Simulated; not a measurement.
`[CH3][Sn]([F])([F])[Br]` + HBr → `[F][Sn]([F])([Br])[Br]` + CH₄ at 298.15 K and 1 bar (ligand exchange at the Sn–C bond).

Calculated with an electronic-structure code (gas phase, PBE0-D4/def2-TZVP geometries, no zero-point term in ΔE). CCSD(T)/CBS is the MP2 limit (def2-TZVPP, def2-QZVPP) plus CCSD(T) − MP2 in def2-TZVPP, frozen cores. This one scheme is used for every species. Elements past krypton have def2 core potentials. For Br, Sn outer-core shells are correlated without core-valence functions, which leaves a few kJ/mol of doubt a bond. Scalar relativity is left out up to krypton.

```
                  species  CCSD(T)/CBS energy (Eh)  H − E (kJ/mol)  S (J/(mol·K))
`[CH3][Sn]([F])([F])[Br]`              -3026.91793           131.5          396.0
                      HBr              -2573.91920            24.6          198.6
 `[F][Sn]([F])([Br])[Br]`              -5560.40823            36.9          384.5
                      CH₄                -40.46206           127.4          186.2
```

H − E and S are ideal-gas, rigid-rotor, harmonic terms from PBE0-D4/def2-TZVP. 1 Eh = 2625.50 kJ/mol, R = 8.31446 J/(mol·K).

Task: By hand: ΔE, ΔH, ΔS and ΔG.

Result: ΔE = (-5560.40823) + (-40.46206) − (-3026.91793) − (-2573.91920) = -0.03316 Eh = -87.1 kJ/mol. Δ(H − E) = 36.9 + 127.4 − 131.5 − 24.6 = 8.2, so ΔH = -78.9 kJ/mol. ΔS = 384.5 + 186.2 − 396.0 − 198.6 = -23.9 J/(mol·K). ΔG = -78.9 − 298.15 × (-23.9)/1000 = -71.8 kJ/mol.

Task: By hand: the equilibrium constant, and the temperature at which ΔG would vanish if ΔH and ΔS stayed fixed.

Result: log₁₀ K = −ΔG/(RT ln 10) = 12.6. ΔG = 0 at ΔH/ΔS = 3301 K, far beyond where these terms or the molecules hold.

ΔH outweighs TΔS. A doubt of 5 kJ/mol in ΔE shifts log₁₀ K by 0.9 here. Modes under 60 cm⁻¹, often nearly free rotors, make the harmonic entropy too high. These are equilibria of isolated gas molecules and say nothing of rates. Largest T1 diagnostic: 0.012 (customary marks: 0.02 for closed shells, 0.045 for open ones).

Wall-clock times of runs on species here (2 to 8 atoms): PBE0-D4/def2-TZVPP single point (4 runs), 0.25 to 4.5 s each on 2 to 4 threads; PBE0-D4/def2-TZVP relaxation (4 runs), 0.85 to 36 s each on 2 to 4 threads; MP2/def2-QZVPP single point (2 runs), 21 to 22 s each on 4 threads; CCSD(T)/def2-TZVPP single point (4 runs), 0.55 s to 5.5 min each on 2 to 4 threads. They ran on various AMD EPYC and Arm Neoverse processors (where recorded). Some hosts were shared, so the times are rough. The program was a development build.
